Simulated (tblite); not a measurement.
Species: C6H13Si (doublet state).
Z-matrix (Å and degrees, GFN2-xTB geometry), rows numbered from 1:
```
C 
C   1  1.4653
C   2  1.5339  1  113.57
C   3  1.5289  2  108.57  1  -174.09
Si  4  1.9095  3  104.50  2    38.44
C   5  1.8991  4  113.04  3   104.71
C   2  1.5569  1  110.51  3  -119.32
H   1  1.0727  2  121.18  3  -149.47
H   1  1.0738  2  119.91  3    41.40
H   2  1.0954  1  110.18  3   122.28
H   3  1.0915  2  110.41  1    63.28
H   3  1.0919  2  108.53  1   -54.75
H   4  1.0886  3  110.68  2   162.29
H   4  1.0901  3  109.48  2   -80.28
H   5  1.4719  4  112.66  3  -128.56
H   6  1.0862  5  111.66  4   -50.31
H   6  1.0851  5  110.66  4    69.67
H   6  1.0851  5  111.24  4  -170.82
H   7  1.0911  2  108.91  1    43.84
H   7  1.0879  2  110.04  1   -73.04
```

The geometry is computed with GFN2-xTB (gas phase). This method treats the open shell by occupation alone, without spin polarisation.

Take the most abundant isotopes and a rigid rotor. The values belong to one conformer with, in the numbering `[CH2:1][C@@H:2]1[CH2:3][CH2:4][Si@H:5]([CH3:6])[CH2:7]1`, H–C1–C2–C3 -149° and 41°, C1–C2–C3–C4 -174°, C2–C3–C4–Si5 38°, C3–C4–Si5–C6 105°, C4–Si5–C7–C2 -15°.

Task: Give the principal moments of inertia and the rotational constants in MHz.

Result: Ia = 129.53, Ib = 348.14, Ic = 406.13 u·Å²; 505379 MHz·u·Å²/I gives A = 3902, B = 1452, C = 1244 MHz.

Task: Classify the top.

Result: An asymmetric top: κ = (2 × 1452 − 3902 − 1244)/(3902 − 1244) = -0.84.

Task: Is it planar, by Δ = Ic − Ia − Ib?

Result: Not planar: Δ = Ic − Ia − Ib = -71.55 u·Å². For a rigid frame Δ = −2 Σ m c², so Σ m c² = 35.77 u·Å² lies off the ab plane: 16.78 from hydrogen and 18.99 from heavier atoms. The atom farthest from that plane is 1.85 Å away.

Task: Give the other two planar moments, Paa and Pbb, and the rms extents of the mass along the axes.

Result: Paa = Σ m a² = (Ib + Ic − Ia)/2 = 312.37 and Pbb = Σ m b² = (Ia + Ic − Ib)/2 = 93.76 u·Å². With the mass M = 113.08 u, the rms extents √(P/M) along a, b and c are 1.66, 0.91, 0.56 Å.

Task: Give the coordinates in the principal-axis frame, origin at the centre of mass.

Result: The sense of each axis is arbitrary; atoms in the order of the calculation.
```csv
atom,mass (u),a (Å),b (Å),c (Å)
C1,12.000,-2.763,-0.631,-0.323
C2,12.000,-1.534,-0.094,0.267
C3,12.000,-1.012,1.163,-0.441
C4,12.000,0.340,1.538,0.166
Si5,27.977,1.205,-0.136,0.477
C6,12.000,2.573,-0.511,-0.786
C7,12.000,-0.388,-1.145,0.191
H8,1.008,-3.487,-1.149,0.276
H9,1.008,-2.873,-0.667,-1.391
H10,1.008,-1.694,0.138,1.325
H11,1.008,-1.733,1.978,-0.351
H12,1.008,-0.892,0.939,-1.503
H13,1.008,0.883,2.213,-0.492
H14,1.008,0.182,2.072,1.103
H15,1.008,1.710,-0.266,1.853
H16,1.008,2.222,-0.384,-1.806
H17,1.008,3.419,0.153,-0.643
H18,1.008,2.934,-1.529,-0.684
H19,1.008,-0.395,-1.606,-0.798
H20,1.008,-0.563,-1.941,0.912
```

Task: Estimate the classical rotational partition function at 10 K, 50 K and 100 K.

Result: Point group C1, symmetry number σ = 1; q = (√π/σ)·√((kT/h)³/(ABC)), k/h = 20836.6 MHz/K: 2010 at 10 K, 22500 at 50 K, 63500 at 100 K.

For this open shell read J as N, the rotation without spin; fine and hyperfine splittings come on top. Its GFN2-xTB frequencies are all real (lowest 68 cm⁻¹). These are rigid-rotor constants of the computed structure; measured ground-state constants (B0) also hold zero-point vibration.

Wall time of the runs with 20 atoms in the input: GFN2-xTB harmonic vibrations run, 0.77 s; GFN2-xTB geometry optimisation, 0.99 s. They ran on one thread of Arm Neoverse V1. The times give a sense of scale, and aren't a controlled comparison. The hosts were shared with other jobs.
